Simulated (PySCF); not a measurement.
C6H12Se.
Atom-mapped SMILES: `[CH3:1][CH2:2][CH2:3][C@@H:4]1[CH2:5][C@H:6]1[SeH:7]` (hydrogens: H8, H9, H10 on C1; H11, H12 on C2; H13, H14 on C3; H15 on C4; H16, H17 on C5; H18 on C6; H19 on Se7)

Torsions of this conformer, `[CH3:1][CH2:2][CH2:3][C@@H:4]1[CH2:5][C@H:6]1[SeH:7]`: C1–C2–C3–C4 -63°, C2–C3–C4–C5 160°, H–Se7–C6–C5 -77°.

The closed-shell ground state was solved at several levels (PySCF, density fitting, gas phase). Geometry: PBE0-D3(BJ)/def2-SVP, one conformer, isolated molecule. The calculation is non-relativistic and has no spin–orbit coupling, an omission that weighs most on selenium.

| level | basis functions | total energy (Eh) | HOMO (eV) | LUMO (eV) | gap (eV) | dipole (D) |
| --- | --- | --- | --- | --- | --- | --- |
| PBE0/pcSseg-1 | 203 | -2636.5275 | -6.43 | 0.31 | 6.74 | 1.42 |
| B3LYP/pcSseg-1 | 203 | -2637.1480 | -6.17 | 0.08 | 6.25 | 1.33 |
| B3LYP/def2-SVPD | 257 | -2636.9773 | -6.24 | -0.19 | 6.05 | 1.50 |

(1) Estimate the row for B3LYP/pcJ-1 (pcSseg-1 on Se), a basis of 323 functions; the other rows only guide the guess.

(2) Over all these levels, which gives the widest orbital gap and which the narrowest?

(3) How much does the basis alone move the frontier levels among the 3 B3LYP rows (the withheld one included)?

(4) How far do the dipole and the HOMO energy spread over the levels?

Answers

(1) Total energy -2637.1917 Eh, HOMO -6.16 eV, LUMO 0.09 eV, gap 6.25 eV, dipole 1.36 D.

(2) PBE0/pcSseg-1 (global hybrid, 25 % exact exchange) has the widest, 6.74 eV, and B3LYP/def2-SVPD (global hybrid, 20 % exact exchange) the narrowest, 6.05 eV. Functional and basis both differ between the two, so the spread mixes both effects.

(3) The HOMO by 0.08 eV and the LUMO by 0.28 eV. By rising basis size (HOMO, LUMO in eV): pcSseg-1 -6.17, 0.08; def2-SVPD -6.24, -0.19; pcJ-1 (pcSseg-1 on Se) -6.16, 0.09.

(4) The dipole runs from 1.33 to 1.50 D (mean 1.40 D) and the HOMO from -6.43 to -6.16 eV.

Timing: 4 timed runs behind this (inputs of 19 atoms) took 32 s to 2.1 min of wall time each, on one thread (processor not recorded). Among them: B3LYP/pcSseg-1 NMR shielding, 32 s; PBE0/pcSseg-1 NMR shielding, 33 s; TDDFT B3LYP/def2-SVPD, 1.9 min. The times give a sense of scale, and aren't a controlled comparison.
